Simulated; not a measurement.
Ru(C5H4Me)(CO)2(GeH3) (C8H10GeO2Ru). Charge 0, multiplicity 1. Geometry r2SCAN-D4/def2-SVP; atoms count from 1.

```xyz
22

Ru   -0.3223   -0.4034    0.4639
C     0.0541    1.5198   -0.7182
C    -0.9669    2.3032   -1.4803
C     0.4534    1.7290    0.6354
C     1.5238    0.8167    0.9441
C     1.7940    0.0488   -0.2265
C     0.8811    0.4607   -1.2463
H    -1.4716    1.6807   -2.2332
H    -0.4842    3.1420   -2.0097
H    -1.7307    2.7217   -0.8096
H     0.0258    2.4668    1.3154
H     2.0509    0.7417    1.8952
H     2.5624   -0.7185   -0.3262
H     0.8391    0.0699   -2.2636
C    -1.8822   -0.9670   -0.3593
O    -2.8489   -1.2841   -0.9120
C    -1.0352   -0.6988    2.1491
O    -1.4649   -0.8484    3.2132
Ge    0.3634   -2.7795    0.4938
H     1.5763   -2.9950    1.4316
H     0.8147   -3.2439   -0.9128
H    -0.7322   -3.7624    0.9560
```

In the def2 sets Ru takes a core potential; there is no spin–orbit coupling.

Question: Estimate the Mulliken populations from the PBE0/def2-TZVP orbitals of the program.

Answer: 
| atom | charge (e) | d electrons |
| --- | --- | --- |
| Ru1 | 0.26 | 6.68 |
| C2 | 0.11 | – |
| C3 | -0.45 | – |
| C4 | -0.20 | – |
| C5 | -0.18 | – |
| C6 | -0.11 | – |
| C7 | -0.20 | – |
| H8 | 0.15 | – |
| H9 | 0.15 | – |
| H10 | 0.15 | – |
| H11 | 0.15 | – |
| H12 | 0.15 | – |
| H13 | 0.17 | – |
| H14 | 0.16 | – |
| C15 | -0.01 | – |
| O16 | -0.15 | – |
| C17 | 0.00 | – |
| O18 | -0.14 | – |
| Ge19 | 0.02 | – |
| H20 | -0.02 | – |
| H21 | -0.02 | – |
| H22 | 0.00 | – |
Mulliken values depend strongly on the basis.

Question: And the Mayer bond orders between heavy atoms (over 0.3)?

Answer: Ru1–C2 0.33 (2.29 Å); Ru1–C4 0.38 (2.28 Å); Ru1–C5 0.39 (2.26 Å); Ru1–C6 0.33 (2.27 Å); Ru1–C7 0.41 (2.26 Å); Ru1–C15 1.18 (1.85 Å); Ru1–C17 1.17 (1.85 Å); Ru1–Ge19 0.90 (2.47 Å); C2–C3 0.95 (1.50 Å); C2–C4 1.26 (1.43 Å); C2–C7 1.16 (1.44 Å); C4–C5 1.18 (1.44 Å); C5–C6 1.27 (1.43 Å); C6–C7 1.25 (1.43 Å); C15–O16 2.20 (1.16 Å); C17–O18 2.21 (1.16 Å).
